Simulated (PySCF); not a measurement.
# NQR parameters of Zr(C5H4CN)Cl3 (SMILES N#C[c-]12->[Zr+]345([Cl])([Cl])([Cl])<-[cH]([cH]->3[cH]->41)[cH]->52)

Geometry:
```
atom   x (Å)   y (Å)   z (Å)
 Zr1  -0.019   0.198  -1.441
  C2   0.422  -0.780   0.826
  C3   1.169  -1.989   0.916
  N4   1.776  -2.973   1.000
  C5  -0.995  -0.681   0.706
  C6  -1.320   0.688   0.646
  C7  -0.117   1.439   0.739
  C8   0.960   0.540   0.855
  H9  -1.684  -1.522   0.654
 H10  -2.321   1.102   0.530
 H11  -0.040   2.525   0.706
 H12   2.017   0.788   0.937
Cl13   2.209   0.202  -2.170
Cl14  -1.044   2.054  -2.440
Cl15  -1.044  -1.668  -2.419
```

Calculated values (PySCF 2.14 with density-fitted X2C routines): field gradients with picture change, PBE0/pcSseg-1 (x2c-TZVPall-2c with s functions decontracted on Zr), 2c X2C, spin–orbit coupling included (SNSO), gas phase, Gaussian nuclear model, PBE0-D3(BJ)/def2-SVP geometry.

Quadrupole moments (barn): 91Zr -0.176, 35Cl -0.08165, 14N 0.02044. Density functionals give field gradients at transition metals only roughly, most of all for d10 centres.

Problem. Give Vzz, the asymmetry η and eQq/h.

Solution. 
| nucleus | atoms | Vzz (au) | η | eQq/h (MHz) |
| --- | --- | --- | --- | --- |
| 91Zr | Zr1 | 0.599 | 0.23 | -24.8 |
| 35Cl | Cl13/Cl14/Cl15 | 0.656 | 0.48 | -12.59 |
| 14N | N4 | -0.961 | 0.11 | -4.62 |

Problem. Where would the pure NQR of 35Cl at Cl13/Cl14/Cl15 lie?

Solution. I = 3/2: ν = ½|eQq/h|(1 + η²/3)^½ = 7 MHz, an estimate for the free molecule; solids mostly lie some per cent lower.

Problem. What do the heavy atoms' gradients become without picture change?

Solution. 
| atoms | with picture change | without |
| --- | --- | --- |
| Zr1 | 0.599 | 0.621 |

Vzz in au. Without picture change the untransformed operator acts on decoupled orbitals, whose amplitude near the nucleus is too large.

Timing: the PySCF run behind this (15 atoms in its input) took 9.9 min (wall time) on one thread of Intel Xeon Platinum 8375C, with a peak memory of 2.3 GiB. The host was shared with other jobs, which can slow a run.
